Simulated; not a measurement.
Q: Isoelectronic series with 52 electrons, each ion in its NIST ground configuration. All-electron calculation, Dirac Kohn-Sham, LDA (Slater exchange, Perdew-Wang correlation), spin-unpolarised, spherical densities, finite nucleus; open shells fill j = l - 1/2 first; Fermi nuclear charge, rms radius of each element as measured or else 0.836 A^(1/3) + 0.57 fm. Program: a radial shooting solver on a logarithmic mesh with Libxc functionals. Total energies (hartree) and orbital eigenvalues (hartree):

| ion | configuration | E (hartree) | 4d5/2 | 4d3/2 | 4p3/2 |
|---|---|---|---|---|---|
| Te | [Kr] 4d10 5s2 5p4 | -6790.97774 | -1.50222 | -1.55646 | -4.07584 |
| Xe2+ | [Kr] 4d10 5s2 5p4 | -7442.82524 | -2.92630 | -2.99995 | -5.81562 |
| Ba4+ | [Kr] 4d10 5s2 5p4 | -8129.0951 | -4.69933 | -4.79660 | -7.91251 |
| Ce6+ | [Kr] 4d10 5s2 5p4 | -8850.1077 | -6.77722 | -6.90282 | -10.32172 |
| Nd8+ | [Kr] 4d10 4f2 5s2 5p2 | -9606.3773 | -8.55969 | -8.71263 | -12.40794 |
| Sm10+ | [Kr] 4d10 4f4 5s2 | -10399.3384 | -10.52351 | -10.70749 | -14.68560 |
| Gd12+ | [Kr] 4d10 4f4 5s2 | -11229.6689 | -13.25997 | -13.48640 | -17.77818 |
| Dy14+ | [Kr] 4d10 4f4 5s2 | -12097.0694 | -16.27728 | -16.55314 | -21.16280 |
| Er16+ | [Kr] 4d10 4f6 | -13002.8431 | -18.84029 | -19.16250 | -24.07617 |
| Yb18+ | [Kr] 4d10 4f6 | -13947.4707 | -22.32180 | -22.70743 | -27.94934 |
| Hf20+ | [Kr] 4d10 4f6 | -14931.2642 | -26.07044 | -26.52838 | -32.10176 |
| W22+ | [Kr] 4d10 4f6 | -15954.9807 | -30.08282 | -30.62274 | -36.53047 |
| Os24+ | [Kr] 4d10 4f6 | -17019.4037 | -34.35662 | -34.98895 | -41.23375 |
| Pt26+ | [Kr] 4d10 4f6 | -18125.4757 | -38.89014 | -39.62618 | -46.21065 |
| Hg28+ | [Kr] 4d10 4f6 | -19274.1034 | -43.68221 | -44.53412 | -51.46083 |
| Po32+ | [Kr] 4d10 4f6 | -21703.3128 | -54.03871 | -55.16262 | -62.78148 |
| Rn34+ | [Kr] 4d10 4f6 | -22986.0689 | -59.60210 | -60.88410 | -68.85297 |
| Ra36+ | [Kr] 4d10 4f6 | -24316.3572 | -65.42175 | -66.87797 | -75.19950 |
| Th38+ | [Kr] 4d10 4f6 | -25695.3093 | -71.49753 | -73.14517 | -81.82212 |

Estimate the row of Pb30+ ([Kr] 4d10 4f6).

A: E (hartree) -20466.3557; 4d5/2 -48.73193; 4d3/2 -49.71282; 4p3/2 -56.98431.

Run times: 20 timed runs behind this needed 0.1 to 0.13 s of wall time each (median 0.1 s), on one thread (processor not recorded).
